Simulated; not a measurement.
Reactions of C2H7BZn (`[BH2][Zn][CH2]C`).

Program: an electronic-structure code. Geometries: PBE0-D4/def2-TZVP. ΔE: electronic, gas phase. CBS: MP2 limit from def2 TZ/QZ plus the TZ coupled-cluster correction, frozen cores. This one scheme is used for every species, atoms too. DFT in def2-TZVPP. Open shells (•) are unrestricted, without spin–orbit coupling. Spin–orbit coupling would lower the free atoms: a little for B, C. Scalar relativity is left out up to krypton. One conformer a species, not always the lowest.

```json
{"reaction": "`[BH2][Zn][CH2]C` → B• + 2 C• + 7 H• + Zn (atom)", "CCSD(T)/CBS(def2) (kcal/mol)": "?"}
{"reaction": "`[BH2][Zn][CH2]C` + `OC(F)[SiH3]` → `B[SiH2]C(O)F` + `C[CH2][ZnH]`", "CCSD(T)/CBS(def2) (kcal/mol)": "-1.1"}
{"reaction": "`[BH2][Zn][CH2]C` + `C[O][AlH][NH2]` → `B[NH][AlH][O]C` + `C[CH2][ZnH]`", "CCSD(T)/CBS(def2) (kcal/mol)": "-35.7"}
{"reaction": "`[BH2][Zn][CH2]C` + `[SiH3]S` → `[BH2][Zn][S][SiH3]` + `CC`", "CCSD(T)/CBS(def2) (kcal/mol)": "-37.5"}
{"reaction": "`[BH2][Zn][CH2]C` + H₂S → `C[CH2][Zn][SH]` + BH₃", "CCSD(T)/CBS(def2) (kcal/mol)": "-30.5"}
{"reaction": "`[BH2][Zn][CH2]C` → `C[B](C)[ZnH]`", "CCSD(T)/CBS(def2) (kcal/mol)": "-19.6"}
{"reaction": "`[BH2][Zn][CH2]C` + H₂ → `C[CH2][ZnH]` + BH₃", "CCSD(T)/CBS(def2) (kcal/mol)": "?"}
```

(1) Fill in the missing values. (Estimate.)

Largest T1 diagnostic: 0.017, for Zn (atom).

## Answers

(1) The program gave: `[BH2][Zn][CH2]C` → B• + 2 C• + 7 H• + Zn (atom): +857.7 kcal/mol; `[BH2][Zn][CH2]C` + H₂ → `C[CH2][ZnH]` + BH₃: -9.1 kcal/mol.

Wall times of runs on species here (2 to 12 atoms): PBE0-D4/def2-TZVPP single point (14 runs), 0.05 to 7.5 s each; PBE0-D4/def2-TZVP vibrational analysis (11 runs), 0.15 s to 7.7 min each. They ran on 2 to 4 threads of various AMD EPYC and Arm Neoverse processors (where recorded). Some hosts were shared, so the times are rough. The program was a development build.
